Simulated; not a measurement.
Mulliken charges of CHCl2NSn, SMILES `N#[C][SnH]([Cl])[Cl]` from B3LYP/def2-TZVPP (PBE0-D4/def2-TZVP geometry).

```
atom   x (Å)   y (Å)   z (Å)  charge (e)
  N1   1.891  -1.756   0.777       0.010
  C2   1.080  -0.995   0.478      -0.378
 Sn3  -0.401   0.404  -0.018       1.063
 Cl4  -2.101  -0.779  -1.009      -0.315
 Cl5   0.524   1.791  -1.596      -0.315
  H6  -0.950   1.271   1.322      -0.065
```

Q: By hand: the dipole of these point charges (1 e Å = 4.8032 D).

A: Σ q r = (-0.257, 0.387, 0.543) e Å, of length 0.715 e Å = 3.43 D.

Q: How does the dipole of the full density compare? (Best estimate.)

A: The calculation gave: (-0.428, 0.487, 0.219) e Å, 3.29 D; the point charges give 1.04 times that, at 31° from its direction.

Point charges leave out the atoms' own dipoles, such as those of lone pairs, and Mulliken's split depends on the basis, so the two needn't agree.

B3LYP here is the variant with VWN-RPA as its local correlation; programs differ in this.

Wall-clock times of runs on this molecule (6 atoms): PBE0-D4/def2-TZVPP single point, 3.1 s; PBE0-D4/def2-TZVP relaxation, 23 s; PBE0-D4/def2-TZVP vibrational analysis, 1.8 min. They ran on 4 threads of Arm Neoverse V1. The hosts were shared with other jobs. The program was a development build.
